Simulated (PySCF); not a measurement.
Isomers of C3H8N2Si.

All values: PBE0/pcSseg-1 (PySCF) at GFN2-xTB geometries, gas phase, one conformer each.

Question: Rank by HOMO energy, lowest first.
A. `[CH3:1][N:2]([CH3:3])[SiH2:4][C:5]#[N:6]` with C1–N2–Si4–C5 78°
B. `[CH2:1]=[CH:2]/[CH:3]=[N:4]\[NH:5][SiH3:6]` with C1–C2–C3–N4 180°, C3–N4–N5–Si6 180°
C. `[SiH3:1][C@H:2]1[CH:3]=[N:4][NH:5][CH2:6]1` with Si1–C2–C3–N4 109°, C3–N4–N5–C6 14°, N4–N5–C6–C2 -19°, Si1–C2–C6–N5 -100°
D. `[H]/[N:6]=[CH:5]\[SiH2:4]/[CH:3]=[N:2]/[CH3:1]` with N2–C3–Si4–C5 -100°, C3–Si4–C5–N6 -120°

Answer: A (-7.01 eV), D (-6.84 eV), B (-6.24 eV), C (-6.00 eV).

Question: Rank by the lowest Hirshfeld charge on any atom, lowest value first.
A. `C1CC=NN1[SiH3]`
B. `[CH2:1]=[CH:2]/[CH:3]=[N:4]\[NH:5][SiH3:6]` with C1–C2–C3–N4 180°, C3–N4–N5–Si6 180°
C. `[SiH3:1][C@H:2]1[CH:3]=[N:4][NH:5][CH2:6]1` with Si1–C2–C3–N4 109°, C3–N4–N5–C6 14°, N4–N5–C6–C2 -19°, Si1–C2–C6–N5 -100°
D. `[CH3:1][N:2]([CH3:3])[SiH2:4][C:5]#[N:6]` with C1–N2–Si4–C5 78°
E. `[H]/[N:6]=[CH:5]\[SiH2:4]/[CH:3]=[N:2]/[CH3:1]` with N2–C3–Si4–C5 -100°, C3–Si4–C5–N6 -120°

Answer: E (-0.218 e), D (-0.208 e), B (-0.168 e), C (-0.130 e), A (-0.119 e).

Question: Rank by LUMO energy, lowest first.
A. `[H]/[N:6]=[CH:5]\[SiH2:4]/[CH:3]=[N:2]/[CH3:1]` with N2–C3–Si4–C5 -100°, C3–Si4–C5–N6 -120°
B. `[SiH3:1][C@H:2]1[CH:3]=[N:4][NH:5][CH2:6]1` with Si1–C2–C3–N4 109°, C3–N4–N5–C6 14°, N4–N5–C6–C2 -19°, Si1–C2–C6–N5 -100°
C. `[CH3:1][N:2]([CH3:3])[SiH2:4][C:5]#[N:6]` with C1–N2–Si4–C5 78°
D. `[SiH3]N1CCC=N1`

Answer: A (-1.16 eV), C (-0.55 eV), B (0.21 eV), D (0.52 eV).

All values together:

```json
{"SMILES": "CN(C)[SiH2]C#N", "μ (D)": "3.98", "HOMO (eV)": "-7.01", "LUMO (eV)": "-0.55", "lowest IAO charge (e)": "-0.496 (N)", "highest IAO charge (e)": "+0.884 (Si)", "lowest Hirshfeld charge (e)": "-0.208 (N)", "highest Hirshfeld charge (e)": "+0.412 (Si)"}
{"SMILES": "[SiH3][C@H]1C=NNC1", "μ (D)": "2.31", "HOMO (eV)": "-6.00", "LUMO (eV)": "0.21", "lowest IAO charge (e)": "-0.411 (C)", "highest IAO charge (e)": "+0.598 (Si)", "lowest Hirshfeld charge (e)": "-0.130 (N)", "highest Hirshfeld charge (e)": "+0.313 (Si)"}
{"SMILES": "[H]/N=C\\[SiH2]/C=N/C", "μ (D)": "2.46", "HOMO (eV)": "-6.84", "LUMO (eV)": "-1.16", "lowest IAO charge (e)": "-0.390 (N)", "highest IAO charge (e)": "+0.721 (Si)", "lowest Hirshfeld charge (e)": "-0.218 (N)", "highest Hirshfeld charge (e)": "+0.337 (Si)"}
{"SMILES": "[SiH3]N1CCC=N1", "μ (D)": "2.12", "HOMO (eV)": "-5.89", "LUMO (eV)": "0.52", "lowest IAO charge (e)": "-0.385 (N)", "highest IAO charge (e)": "+0.759 (Si)", "lowest Hirshfeld charge (e)": "-0.119 (N)", "highest Hirshfeld charge (e)": "+0.351 (Si)"}
{"SMILES": "C=C/C=N\\N[SiH3]", "μ (D)": "1.88", "HOMO (eV)": "-6.24", "LUMO (eV)": "-1.05", "lowest IAO charge (e)": "-0.507 (N)", "highest IAO charge (e)": "+0.779 (Si)", "lowest Hirshfeld charge (e)": "-0.168 (N)", "highest Hirshfeld charge (e)": "+0.359 (Si)"}
```

Conformers: `[CH3:1][N:2]([CH3:3])[SiH2:4][C:5]#[N:6]` with C1–N2–Si4–C5 78°; `[SiH3:1][C@H:2]1[CH:3]=[N:4][NH:5][CH2:6]1` with Si1–C2–C3–N4 109°, C3–N4–N5–C6 14°, N4–N5–C6–C2 -19°, Si1–C2–C6–N5 -100°; `[H]/[N:6]=[CH:5]\[SiH2:4]/[CH:3]=[N:2]/[CH3:1]` with N2–C3–Si4–C5 -100°, C3–Si4–C5–N6 -120°; `[CH2:1]=[CH:2]/[CH:3]=[N:4]\[NH:5][SiH3:6]` with C1–C2–C3–N4 180°, C3–N4–N5–Si6 180°.

Timing: 5 timed runs behind this (PBE0/pcSseg-1 NMR shielding; inputs of 14 atoms) needed 14 to 39 s of wall time each (median 17 s), on one thread of Arm Neoverse N1 or Arm Neoverse V1 (where recorded). Some hosts were shared with other jobs, which can slow a run.
